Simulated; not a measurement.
The numbers below are computed, except where a source is named.
Species: the argon ion Ar+. Configuration: [Ne] 3s2 3p5 (the NIST ground configuration). Code: a radial shooting solver on a logarithmic mesh with Libxc functionals. Model: Dirac Kohn-Sham, PBE, spin-unpolarised, spherical densities, finite nucleus; open shells fill j = l - 1/2 first; Fermi nuclear charge, rms radius 3.4274 fm.

Unscreened Slater integrals over Kohn-Sham orbitals (hartree). Large and small components are both included.

F0(3p3/2,3p3/2): 0.58219
F2(3p3/2,3p3/2): 0.29131
F0(3p3/2,3p1/2): 0.58368
G2(3p3/2,3p1/2): 0.29199
F0(3p3/2,3s1/2): 0.61728
G1(3p3/2,3s1/2): 0.40746
F0(3p3/2,2p3/2): 0.79749
F2(3p3/2,2p3/2): 0.13693
G0(3p3/2,2p3/2): 0.053840
G2(3p3/2,2p3/2): 0.054318
F0(3p1/2,3p1/2): 0.58519
F0(3p1/2,3s1/2): 0.61905
G1(3p1/2,3s1/2): 0.40906
F0(3p1/2,2p3/2): 0.80127
G2(3p1/2,2p3/2): 0.054456
F0(3s1/2,3s1/2): 0.65912
F0(3s1/2,2p3/2): 0.87859
G1(3s1/2,2p3/2): 0.065908
F0(2p3/2,2p3/2): 2.4291
F2(2p3/2,2p3/2): 1.1305

The calculation behind this needed 0.05 s of wall time on one thread (processor not recorded).
